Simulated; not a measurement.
Two structures of C₂H₆BClO, singlet, reached by relaxing down either side of one saddle point (PBE0-D4/def2-TZVP). Energies are electronic, without zero-point energy. Program: an electronic-structure code. Basis: def2-TZVPP and def2-QZVPP. Cores are frozen in the correlated methods. Extrapolation: Hartree–Fock as exp(−7.88 √X), correlation as X^−2.97. First:

```csv
atom,x (Å),y (Å),z (Å)
B1,-0.3407,1.1142,0.4256
C2,0.4941,-0.0631,-0.1919
C3,-0.1206,-1.4557,-0.1109
O4,-0.2816,2.3909,-0.0113
H5,0.2984,2.4972,-0.7702
Cl6,-1.4046,0.8429,1.8125
H7,0.7487,0.1792,-1.2316
H8,1.4553,-0.0598,0.3434
H9,-1.0644,-1.5052,-0.6588
H10,-0.3324,-1.7300,0.9237
H11,0.5478,-2.2105,-0.5306
```

Second:

B1  (-1.052, 2.007, 1.274)
C2  (0.932, -0.220, -0.611)
C3  (-0.183, -1.238, -0.444)
O4  (-1.485, 2.479, 0.254)
H5  (0.543, 0.742, -0.955)
Cl6  (-0.456, 1.354, 2.703)
H7  (1.669, -0.556, -1.344)
H8  (1.464, -0.051, 0.328)
H9  (-0.709, -1.408, -1.386)
H10  (-0.927, -0.908, 0.285)
H11  (0.203, -2.202, -0.103)
(Å)

(1) Which bonds change from the first to the second?

(2) Give the saddle point's structure and its height above each. (Judge from chemistry; the value comes from the calculation.)

T1 diagnostic: at most 0.014.

Answers

(1) C₂H₆BClO ([CH3][CH2][B]([OH])[Cl]) → C₂H₆ (CC) + BClO; bonds formed: C2–H5; bonds broken: B1–C2, O4–H5.

(2) By the calculation: 2.826 eV above the first and 1.976 eV above the second (CCSD(T) at an estimated basis limit (MP2 extrapolated from triple and quadruple zeta, plus CCSD(T) − MP2 in triple zeta)).
```tsv
atom	x (Å)	y (Å)	z (Å)
B1	-0.4177	1.3295	0.5830
C2	0.6036	0.0442	-0.1957
C3	-0.1849	-1.2510	-0.2818
O4	-0.6386	2.3029	-0.2096
H5	0.1072	1.1676	-0.6370
Cl6	-0.8515	0.8972	2.2319
H7	1.1542	0.2119	-1.1397
H8	1.3877	0.0496	0.5641
H9	-0.9668	-1.1831	-1.0406
H10	-0.6603	-1.4831	0.6712
H11	0.4671	-2.0856	-0.5459
```

Labels in which every atom is bracketed show which atoms are joined, not bond orders.

For scale, one of the runs: CCSD(T)/def2-TZVPP, 250 basis functions, launched by `dft run in.yaml --threads 4 --pin off --events-out ev --progress --plain --max-ram 9574MiB`. Hardware: 4 CPU threads of an Arm Neoverse V2, shared host. Wall time 110 s; peak host memory 5.5 GiB.
